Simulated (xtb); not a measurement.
H6Al2, singlet, at a GFN2-xTB geometry (such geometries of metal compounds can be far from the true shape). Base run: GFN2-xTB (xtb).

xtb was given this input:
```
$ xtb mol.xyz --gfn 2 --json

# file mol.xyz
8

Al     1.29340803     0.00694438     0.06286615
Al    -1.29170476    -0.00745144    -0.09136742
H      0.02796464     1.16227899    -0.57720055
H      1.13410454     0.03414778     1.60881325
H      2.68228510     0.00053968    -0.63718582
H      0.03849372    -1.18206371    -0.53486313
H     -1.31765234     0.02049459     1.46253600
H     -2.58733821    -0.02880547    -0.95158324
```

Variants of this job, named by their change:

```
change               ΔE vs base (kcal/mol)  HOMO-LUMO gap (eV)  dipole (D)  G_solv (kcal/mol)  SCF cycles
-------------------  ---------------------  ------------------  ----------  -----------------  ----------
base                                 0.000                4.73        0.33                  -          12
etemp = 5000                        -0.384                4.74        0.30                  -          12
gbsa = chcl3                         -3.61                4.70        0.33              -3.64          13
etemp = 3000                        -0.005                4.73        0.33                  -          12
etemp = 1000                         0.000                4.73        0.33                  -          12
file = coord                         0.000                4.73        0.33                  -          12
alpb = acetonitrile                  -3.68                4.73        0.35              -3.68          14
```

ALPB and GBSA are two models with their own fitted parameters for each solvent, which aren't always the measured dielectric constant.
